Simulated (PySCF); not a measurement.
Ligands exchanged one at a time, Ga CH3-SH. Isolated molecules, 0 K electronic values unless said otherwise. One relaxed conformer stands for each flexible species; it need not be the lowest. Strings in code marks are SMILES.

The LUMO from two functionals at the same geometries (B3LYP-D3(BJ)/def2-TZVP), both in PySCF: PBE-D3(BJ)/def2-TZVP and M06-2X/def2-TZVP. 

```csv
species,PBE-D3(BJ)/def2-TZVP (eV)
0 of 3 CH3 replaced by SH (`[CH3][Ga]([CH3])[CH3]`),-1.35
1 of 3 CH3 replaced by SH (`[CH3][Ga]([SH])[CH3]` (C–Ga–S–H torsion 179°)),-1.44
"2 of 3 CH3 replaced by SH (`[CH3][Ga]([SH])[SH]` (S–Ga–S–H torsion -180°, S–Ga–S–H torsion 180°))",-1.52
3 of 3 CH3 replaced by SH (`[SH][Ga]([SH])[SH]`),-1.98
```

Task: What does M06-2X/def2-TZVP give for each?

Result: 
- 0 of 3 CH3 replaced by SH (`[CH3][Ga]([CH3])[CH3]`): -0.05
- 1 of 3 CH3 replaced by SH (`[CH3][Ga]([SH])[CH3]` (C–Ga–S–H torsion 179°)): -0.13
- 2 of 3 CH3 replaced by SH (`[CH3][Ga]([SH])[SH]` (S–Ga–S–H torsion -180°, S–Ga–S–H torsion 180°)): -0.20
- 3 of 3 CH3 replaced by SH (`[SH][Ga]([SH])[SH]`): -0.26
Over these rows, which are the whole series, PBE minus M06-2X: mean -1.41 eV, from -1.72 eV to -1.30 eV.
